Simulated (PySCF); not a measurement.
Isomers of C5H3F2N side by side.

PySCF, CAM-B3LYP/def2-SVPD, density fitting, gas phase; each molecule at its own PBE0-D3(BJ)/def2-SVP geometry, one conformer. Singlet excitations by full TDDFT with frozen cores, triplets by Tamm–Dancoff TDDFT and ionisation energies by ΔSCF, from the lowest of the holes tried. 

Reference: `Fc1ccc(F)nc1`, with HOMO energy -8.93 eV, LUMO energy -0.42 eV, lowest singlet excitation 5.27 eV, lowest triplet excitation 4.01 eV, mean polarisability 62.5 au, dipole moment 2.41 D and vertical ionisation energy 9.81 eV.

Changes against it:

```csv
molecule,Δ electronic energy (kcal/mol),Δ HOMO energy (eV),Δ LUMO energy (eV),Δ lowest singlet excitation (eV),Δ lowest triplet excitation (eV),Δ mean polarisability (au),Δ dipole moment (D),Δ vertical ionisation energy (eV)
Fc1cccc(F)n1,-7.2,-0.08,+0.22,+0.19,+0.27,+0.2,+1.46,+0.06
Fc1cccnc1F,+2.1,-0.06,+0.17,+0.15,+0.13,+0.4,+1.15,+0.05
```

Rows whose labels were lost:

```json
{"row": "P", "Δ electronic energy (kcal/mol)": "-2.7", "Δ HOMO energy (eV)": "-0.36", "Δ LUMO energy (eV)": "+0.28", "Δ lowest singlet excitation (eV)": "+0.39", "Δ lowest triplet excitation (eV)": "+0.25", "Δ mean polarisability (au)": "0.0", "Δ dipole moment (D)": "-0.32", "Δ vertical ionisation energy (eV)": "+0.35"}
{"row": "Q", "Δ electronic energy (kcal/mol)": "+6.1", "Δ HOMO energy (eV)": "-0.09", "Δ LUMO energy (eV)": "+0.11", "Δ lowest singlet excitation (eV)": "-0.19", "Δ lowest triplet excitation (eV)": "+0.18", "Δ mean polarisability (au)": "+0.2", "Δ dipole moment (D)": "-1.51", "Δ vertical ionisation energy (eV)": "+0.07"}
```

**Question.** Which row belongs to which of `Fc1ccnc(F)c1` and `Fc1cncc(F)c1`?

**Answer.** P = `Fc1ccnc(F)c1` and Q = `Fc1cncc(F)c1`. P and Q are told apart most clearly by the electronic energy (-2.7 against +6.1 kcal/mol).

Time and hardware: 5 timed runs behind this (TDDFT CAM-B3LYP/def2-SVPD; inputs of 11 atoms) took 1.8 to 3.4 min of wall time each (median 2 min), on one thread (processor not recorded).
